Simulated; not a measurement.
Family: Si29H36 with surface Si-H replaced by Si-Cl. All species are isolated molecules in the gas phase. Each species was relaxed from one start; no search for lower structures was made at this level. All members: neutral, multiplicity 1. Level: PBE0-D3(BJ)/def2-SVP // PBE-D3(BJ)/def2-SVP.  Orbital energies are measured against the vacuum level.

```csv
species,k (number of Cl groups),LUMO (eV)
Si29H36 nanodot,0,-1.82
"Si29H35(Cl)1 nanodot, groups spread as far apart as possible",1,-1.93
"Si29H34(Cl)2 nanodot, groups spread as far apart as possible",2,-2.04
"Si29H32(Cl)4 nanodot, groups spread as far apart as possible",4,-2.15
"Si29H30(Cl)6 nanodot, groups spread as far apart as possible",6,-2.39
"Si29H27(Cl)9 nanodot, groups spread as far apart as possible",9,withheld
```

Fit LUMO = a + b·x to the 5 complete rows by least squares, with x = k, the number of Cl groups. Give a, b and the rms residual, and predict the withheld value.

Means of the 5 rows: x̄ = 2.6, ȳ = -2.066 eV. Σ(x − x̄)² = 23.2 and Σ(x − x̄)(y − ȳ) = -2.092, so b = -0.090 and a = ȳ − b·x̄ = -1.832 eV. The rms residual is 0.025 eV. At x = 9 the line gives -2.64 eV, outside the range of the fitted rows. The run for Si29H27(Cl)9 nanodot, groups spread as far apart as possible gave -2.71 eV, so the line is off by 0.07 eV, more than twice the rms residual.

Codes: unnamed code.
